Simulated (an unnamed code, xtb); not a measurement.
## Two isomers of C6H4N2O

Structure I is `C=Nc1occc1C#N`, a singlet and structure II is `c1cnc2ocnc2c1`, a singlet. Both are isolated molecules in the gas phase, relaxed with PBE0-D3(BJ)/def2-SVP; the shapes shown needn't be the lowest conformers.

I (Å):

```xyz
13

C    -2.5527    0.8420    0.3829
C    -0.8977   -0.6364   -0.2088
C     0.9655   -1.1422    0.8232
C     0.9631   -1.9087   -0.3010
C    -0.2542   -1.5838   -0.9835
C    -0.7246   -2.1166   -2.2109
N    -2.0854   -0.0178   -0.4330
N    -1.0858   -2.5683   -3.2157
O    -0.1448   -0.3781    0.8855
H    -2.0405    1.1428    1.3122
H    -3.5169    1.3111    0.1524
H     1.6687   -1.0376    1.6453
H     1.7221   -2.6186   -0.6183
```

II (Å):

```yaml
atoms:
  - { symbol: C, position_ang: [-0.2624, 1.4665, -1.1633] }
  - { symbol: C, position_ang: [-0.4434, 0.0754, -1.0873] }
  - { symbol: C, position_ang: [1.3257, -0.1388, 0.2216] }
  - { symbol: C, position_ang: [3.0579, 0.2497, 1.4146] }
  - { symbol: C, position_ang: [1.6261, 1.2328, 0.2347] }
  - { symbol: C, position_ang: [0.7937, 2.0810, -0.4923] }
  - { symbol: N, position_ang: [0.3465, -0.7479, -0.3947] }
  - { symbol: N, position_ang: [2.7501, 1.4353, 1.0161] }
  - { symbol: O, position_ang: [2.2620, -0.7579, 0.9898] }
  - { symbol: H, position_ang: [-0.9614, 2.0599, -1.7558] }
  - { symbol: H, position_ang: [-1.2782, -0.3908, -1.6207] }
  - { symbol: H, position_ang: [3.8895, -0.0374, 2.0578] }
  - { symbol: H, position_ang: [0.9643, 3.1584, -0.5292] }
```

Quicker runs give these differences E(II) − E(I): GFN2-xTB −2.135 eV; HF/STO-3G −1.881 eV (at GFN2-xTB geometries); r2SCAN-D4/def2-SVP −1.790 eV (at GFN2-xTB geometries).

**Question.** Estimate E(II) − E(I) at the level CCSD(T)/def2-SVP + ΔMP2/def2-TZVPP.

**Answer.** Calculated at CCSD(T)/def2-SVP + ΔMP2/def2-TZVPP: E(II) − E(I) = −1.446 eV, so structure II lies lower.

Level by level:

| level | geometry | E(II) − E(I) (eV) | departure from the last row (eV) | job, with rough time for the two |
| --- | --- | --- | --- | --- |
| GFN2-xTB | GFN2-xTB | −2.135 | −0.689 | optimisation |
| HF/STO-3G | GFN2-xTB | −1.881 | −0.435 | single point, 0.66 s |
| r2SCAN-D4/def2-SVP | GFN2-xTB | −1.790 | −0.343 | single point, 6.9 s |
| PBE0-D3(BJ)/def2-SVP | PBE0-D3(BJ)/def2-SVP | −1.861 | −0.415 | optimisation, 51 s |
| HF/def2-SVP | PBE0-D3(BJ)/def2-SVP | −1.428 | +0.019 | part of the CCSD(T) run |
| MP2/def2-SVP | PBE0-D3(BJ)/def2-SVP | −1.453 | −0.007 | part of the CCSD(T) run |
| CCSD(T)/def2-SVP | PBE0-D3(BJ)/def2-SVP | −1.350 | +0.096 | single point |
| CCSD(T)/def2-SVP + ΔMP2/def2-TZVPP | PBE0-D3(BJ)/def2-SVP | −1.446 |  | single point, 2.9 min |

As drawn, II has 1 C∷C, 4 C∷N in place of 1 C=N, 1 C–N, 1 C–C, 1 C≡N (∷ is an aromatic bond). Structure I has a 5-membered ring (with an aromatic ring), II a 5-membered ring and a 6-membered ring (with an aromatic ring).

None of the levels shown reverses the order. The largest departure from CCSD(T)/def2-SVP + ΔMP2/def2-TZVPP is that of GFN2-xTB, 0.689 eV. The last row adds to CCSD(T) the change of the MP2 difference between the two basis sets, here −0.096 eV.

With thermal terms from frequencies at re-optimised GFN2-xTB minima (ideal gas, soft modes damped towards free rotors, one conformer each, 298.15 K, 1 atm): the zero-point term adds +0.119 eV; ΔH is −1.382 and ΔG −1.248 eV.

The correlated steps freeze 9 core orbitals. Run with the unnamed code, xtb 6.7.1; the last row on 4 threads of Arm Neoverse N1 on a shared host.

Wall times with 13 atoms in the input: unnamed code (10 runs), 0.32 to 68 s each. They ran on 4 threads of Arm Neoverse N1. The times give a sense of scale. The machines were shared, so the times are rough. The unnamed code was a development build.
